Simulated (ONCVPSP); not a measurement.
Transferability test, ONCV potential for Au (Z = 79)

- Element: Au (Z = 79)
- Generator: ONCVPSP 4.0.1
- Type: optimised norm-conserving Vanderbilt (ONCV)
- Functional: BLYP
- Relativity: scalar-relativistic
- Frozen core: [Xe] 4f14
- Valence charge: 11
- Reference configuration: 5d10 6p1
- Partial waves: s scattering state at 0.16 Ha: rc 2.45 bohr, ncon 4, nbas 9, qcut 2.3 1/bohr, 2 projectors, debl 2.5 Ha; 6p: rc 3.15 bohr, ncon 5, nbas 8, qcut 3 1/bohr, 3 projectors, debl 2.7 Ha; 5d: rc 1.85 bohr, ncon 3, nbas 8, qcut 8.8 1/bohr, 2 projectors, debl 1.6 Ha
- Local potential: polynomial inside 1.50 bohr (lpopt 1, dvloc0 0 Ha)
- Core correction: polynomial model core, fcfact 0.6

In the s channel the program set the typed energies aside and used 0.050, 2.550 Ha.

Energies are relative to the spin-unpolarised reference configuration 5d10 6p1; without spin polarisation the order of configurations can differ from experiment. Not all tests gave a result: 1 of 4 tests not solved or not reliable.

```csv
valence configuration,charge,ΔE all-electron (eV),error AE − PS (meV)
5d10 6s1 6p0,0,-5.236,+19
5d10 6p0,+1,4.232,-5.4
5d9 6p0,+2,25.345,-19
```

Levels in the configuration 5d10 6s1 6p0:

```json
{"level": "5d", "all-electron (eV)": "-6.766", "pseudo (eV)": "-6.748"}
{"level": "6s", "all-electron (eV)": "-5.776", "pseudo (eV)": "-5.795"}
```

Note: no bound ghost flagged but for a GHOST(-) flag that falls on a real empty level of the atom; GHOST(+) flagged for s at 29.2 eV, p at 150.2 eV.

Timing: the ONCVPSP run behind this took 5.3 s of wall time on one thread (processor not recorded).
